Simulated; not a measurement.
Gas-phase electronic energies from the program, PBE0-D4/def2-TZVP geometries. CBS: MP2 limit from def2 TZ/QZ plus the TZ coupled-cluster correction, frozen cores. DFT in def2-TZVPP. B3LYP here is the variant with VWN-RPA as its local correlation; programs differ in this. Each species was taken in one conformer, which may not be the lowest.

Consider the substitution at a C–B bond: `CB(C)C=S` + `CC#CO` → `CC#COC=S` + `CBC`.

`CB(C)C=S`:

Cartesian coordinates in Å:
```
C -0.001 1.018 -1.116
B 0.003 -0.117 -0.036
C 0.723 0.051 1.342
C -0.764 -1.429 -0.351
S -2.305 -1.448 0.147
H -0.038 0.664 -2.149
H 0.824 1.724 -0.997
H -0.929 1.583 -0.952
H 1.750 -0.320 1.209
H 0.278 -0.537 2.147
H 0.811 1.095 1.653
H -0.352 -2.283 -0.897
```

`CC#CO`:

```xyz
8

C    -0.605    1.217   -0.357
C     0.077    0.007    0.067
C     0.639   -0.993    0.415
O     1.305   -2.036    0.843
H    -0.905    1.154   -1.406
H    -1.503    1.404    0.238
H     0.050    2.086   -0.254
H     0.942   -2.839    0.454
```

`CC#COC=S`:

```xyz
10

C    -1.251    1.639    0.811
C    -0.665    0.422    0.282
C    -0.183   -0.584   -0.155
O     0.287   -1.712   -0.630
C     1.611   -1.765   -0.931
S     2.307   -3.078   -1.515
H    -1.974    2.064    0.111
H    -1.767    1.445    1.755
H    -0.481    2.390    0.998
H     2.116   -0.819   -0.726
```

`CBC`:

Z-matrix (Å, degrees):
```
C
B 1 1.558
H 1 1.093 2 113.7
H 1 1.102 2 105.5 3 114.6
H 1 1.092 2 115.1 3 -128.0
C 2 1.557 1 123.5 3 143.0
H 2 1.204 1 118.3 3 -36.9
H 6 1.102 2 105.4 1 -101.6
H 6 1.093 2 113.8 1 143.8
H 6 1.093 2 115.0 1 15.7
```

CCSD(T)/CBS gives +13.6 kcal/mol.

Problem. Another level gave +10.7 kcal/mol. Which?
A. CCSD(T)/def2-TZVPP
B. SCS-MP2/def2-TZVPP
C. r2SCAN-D4/def2-TZVPP
D. B3LYP/def2-TZVPP

Solution. C. r2SCAN-D4 10.7, SCS-MP2/def2-TZVPP 11.8, CCSD(T)/def2-TZVPP 12.8, B3LYP 9.7 kcal/mol.

Largest T1 diagnostic among the species: 0.016.

In def2-TZVPP, CCSD(T) changes the Hartree–Fock value by +1.3 kcal/mol (the triples alone add −0.3 kcal/mol) and MP2 changes it by +1.0 kcal/mol. The D4 term adds +1.3 kcal/mol with B3LYP and +0.7 kcal/mol with PBE0; it sums over pairs of atoms, weighted by their polarisabilities, and B3LYP, whose exchange is more repulsive, gets the larger term. From PBE to PBE0 (25 % exact exchange), in def2-TZVPP and without D4, ΔE moves by +1.5 kcal/mol.

CCSD(T)/CBS has its own doubt, a few kJ/mol and more with outer-core shells, so smaller differences from it don't rank the levels.

Wall times of runs on species here (8 to 12 atoms): PBE0-D4/def2-TZVPP single point (4 runs), 1.5 to 3.1 s each on 2 to 4 threads; r2SCAN-D4/def2-TZVPP single point (4 runs), 2 to 4.9 s each on 2 to 4 threads; PBE0-D4/def2-TZVP relaxation (4 runs), 12 s to 3.9 min each on 2 to 4 threads; PBE0-D4/def2-TZVP vibrational analysis (2 runs), 55 to 88 s each on 2 threads; CCSD(T)/def2-TZVPP single point (4 runs), 24 s to 2.8 min each on 2 to 4 threads. They ran on Arm Neoverse V1 or Intel Xeon Platinum 8488C (where recorded). Some hosts were shared with other jobs. The program was a development build.
